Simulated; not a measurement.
Gas-phase electronic energies from the program, PBE0-D4/def2-TZVP geometries. CCSD(T)/CBS is the MP2 limit (def2-TZVPP, def2-QZVPP) plus CCSD(T) − MP2 in def2-TZVPP, frozen cores. DFT in def2-TZVPP. HSE06 is defined as in plane-wave codes. For Br outer-core shells are correlated without core-valence functions, which leaves a few kJ/mol of doubt a bond. Scalar relativity is left out up to krypton. One conformer a species, not always the lowest.

`FC[SiH2]Br` + `OC(F)(F)F` → `FCOC(F)(F)F` + `[SiH3]Br`  (substitution at a C–Si bond)

Task: Is it downhill or uphill in electronic energy at CCSD(T)/CBS, and by how much? (Estimate.)

Result: The calculation gave: Uphill: ΔE = +39.4 kJ/mol.

Task: What do these levels give: BHLYP-D4, ωB97M-V, r2SCANh, HSE06, MP2/def2-SVP, SCS-MP2/def2-TZVPP? (An estimate is asked.)

Result: the program gave: BHLYP-D4 34.1, ωB97M-V 36.8, r2SCANh 35.6, HSE06 38.2, MP2/def2-SVP 22.9, SCS-MP2/def2-TZVPP 34.3 kJ/mol.

Largest T1 diagnostic among the species: 0.012.

In def2-TZVPP, CCSD(T) changes the Hartree–Fock value by +9.3 kJ/mol (the triples alone add −0.1 kJ/mol) and MP2 changes it by +14.2 kJ/mol. From BLYP to BHLYP (50 % exact exchange), in def2-TZVPP and without D4, ΔE moves by −4.8 kJ/mol. Leaving LDA and LC-ωPBE aside and taking each functional with its dispersion term where it has one, the values, not all of them listed here, spread over 7.9 kJ/mol, from ωB97X-V to revPBE-D4. LDA lies −7.3 kJ/mol from PBE without D4.

Wall-clock times of runs on species here (5 to 9 atoms): revPBE-D4/def2-TZVPP single point (4 runs), 0.7 to 2 s each on 2 to 4 threads; BHLYP-D4/def2-TZVPP single point (4 runs), 0.95 to 2.8 s each on 2 to 4 threads; MP2/def2-QZVPP single point (3 runs), 11 to 21 s each on 2 to 4 threads; CCSD(T)/def2-QZVPP single point, 89 s on 4 threads. The processor was Arm Neoverse V1 (where recorded). Some hosts were shared with other jobs. The program was a development build.
